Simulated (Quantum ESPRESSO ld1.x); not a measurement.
Po LXXIX, configuration [He] 2s2 2p2 (the NIST ground configuration).

All-electron calculation, Dirac Kohn-Sham, BLYP, spin-unpolarised, spherical densities, point nucleus; open shells are shared between the two j in proportion to 2j + 1. Program: ld1.x of Quantum ESPRESSO 7.5.

Energy parts (hartree):
part                     energy
total                 -11474.34
kinetic                14412.89
electron-nucleus      -26197.56
Hartree                  418.27
exchange-correlation    -107.94

Orbitals (lengths in bohr, moments of r in powers of bohr; r(max) is where P^2 peaks; r(90%) holds 90 % of the orbital's charge):
orbital,occ.,eigenvalue (hartree),r(90%),<r>,<1/r>,r(max)
1s1/2,2,-3773.25,0.0284,0.01548,105.6,0.0094
2s1/2,2,-924.253,0.0981,0.06262,27.13,0.054
2p1/2,0.666667,-910.927,0.0850,0.05093,26.98,0.040
2p3/2,1.33333,-812.711,0.0960,0.05946,21.28,0.047

The highest occupied level is 2p3/2 at -22115 eV. Summed over all electrons, <r^2> = 0.01792 bohr^2, which gives a Langevin (diamagnetic) susceptibility term of -0.0142 x 10^-6 cm^3/mol.

Time and hardware: the run behind this needed 0.85 s on one thread (processor not recorded).
